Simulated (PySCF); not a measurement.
## Substituent effects on chemical shifts

Parent skeleton `[GaH3-:1][n+:2]1[cH:3][cH:4][cH:5][cH:6][cH:7]1`; one hydrogen on atom 5 is replaced by X. Hydrogens on one atom are averaged.

Isolated molecule, one averaged value for each set of equivalent atoms, non-relativistic, one computed conformer. σ from GIAO-PBE0/pcSseg-1; PBE0-D3(BJ)/def2-SVP structure; PySCF 2.14.0 with density-fitted response routines.

Referencing at the same level of theory: ⁷¹Ga (σ = 1710.18 ppm) vs GaH4-; ¹⁵N (σ = 265.67 ppm) vs NH3; ¹³C (σ = 184.41 ppm), ¹H (σ = 31.27 ppm) against TMS.

Known members:
```csv
X,Ga1,N2,C3/C7,C4/C6,C5,H(Ga1),H(C3)/H(C7),H(C4)/H(C6)
cPr,218.4,288.8,154.3,125.4,164.8,4.65,8.65,6.96
OCHO,223.7,294.0,157.3,120.0,164.7,4.72,8.89,8.04
CN,232.1,312.5,155.7,133.2,128.8,4.78,9.05,7.62
Br,225.8,295.8,155.1,134.1,158.9,4.71,8.72,7.56
OCH3,217.8,275.8,156.4,113.8,171.7,4.64,8.66,6.78
```

Four more derivatives gave (δ, ppm):
| compound | Ga1 | N2 | C3/C7 | C4/C6 | C5 | H(Ga1) | H(C3)/H(C7) | H(C4)/H(C6) |
| --- | --- | --- | --- | --- | --- | --- | --- | --- |
| 1 | 217.0 | 274.1 | 156.5 | 117.5 | 173.1 | 4.62 | 8.62 | 6.70 |
| 2 | 224.1 | 301.4 | 155.2 | 138.6 | 161.1 | 4.71 | 8.84 | 7.76 |
| 3 | 223.3 | 310.4 | 155.7 | 125.2 | 145.4 | 4.74 | 9.02 | 8.13 |
| 4 | 227.3 | 316.3 | 155.1 | 136.9 | 139.6 | 4.76 | 9.06 | 7.97 |

Q: Their substituents are BF2, C(S)CH3, OGeH3, SCH3. Which is which?

A: 1: X = OGeH3 ([GaH3-][n+]1ccc([O][GeH3])cc1); 2: X = SCH3 (CSc1cc[n+]([GaH3-])cc1); 3: X = C(S)CH3 (CC(=S)c1cc[n+]([GaH3-])cc1); 4: X = BF2 (FB(F)c1cc[n+]([GaH3-])cc1).

Experimental scales use liquid or dissolved standards, which lie at an offset from isolated NH3 (liquid NH3: subtract about 20 ppm). Unscaled 15N shifts of sp2 nitrogen come out 20 to 40 ppm too high even then.

Spin–orbit coupling is absent, so the carbon bonded to Br is computed too deshielded.

Run times: 9 timed runs behind this (PBE0/pcSseg-1 NMR shielding; inputs of 15 to 22 atoms) took 43 s to 1.9 min of wall time each (median 68 s), on one thread of various Arm Neoverse processors. The hosts were shared with other jobs.
